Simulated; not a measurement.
C$_{3}$H$_{8}$BN (`C=CB(C)N`) at its PBE0-D4/def2-TZVP geometry, where that method's forces vanish. Charge 0, multiplicity 1.

```xyz
13

C     0.5169    0.0313    2.0037
C     0.0068   -0.7201    1.0291
B    -0.1905   -0.2294   -0.4417
C     0.1985    1.2268   -0.9034
N    -0.7347   -1.1330   -1.3607
H     0.6450   -0.3325    3.0191
H     0.8315    1.0553    1.8211
H    -0.2857   -1.7385    1.2931
H     0.0112    1.4088   -1.9649
H     1.2577    1.4295   -0.7152
H    -0.3596    1.9791   -0.3365
H    -0.8970   -0.9051   -2.3264
H    -1.0000   -2.0724   -1.1174
```

(1) What forces (eV/Å) does B3LYP-D4/def2-TZVPP give on these atoms in the Gaussian-basis code of the program? (An estimate is asked.)

Answers

(1) The program gave:
```
C1   0.064  0.086  0.133
C2  -0.038 -0.084 -0.031
B3   0.014 -0.006  0.073
C4   0.025  0.090 -0.020
N5  -0.035 -0.054 -0.068
H6  -0.005  0.036 -0.065
H7  -0.018 -0.079  0.037
H8   0.016  0.056 -0.022
H9   0.011  0.002  0.041
H10 -0.046  0.003 -0.018
H11  0.028 -0.023 -0.032
H12 -0.009 -0.018 -0.012
H13 -0.008 -0.009 -0.016
```

B3LYP here is the variant with VWN-RPA as its local correlation; programs differ in this.

Wall-clock times of runs on this molecule (13 atoms): PBE0-D4/def2-TZVPP single point, 2.7 s; B3LYP-D4/def2-TZVPP single point, 4.5 s; PBE0-D4/def2-TZVP relaxation, 17 s; PBE0-D4/def2-TZVP vibrational analysis, 2.8 min. They ran on 4 threads of Arm Neoverse V1. The hosts were shared with other jobs. The program was a development build.
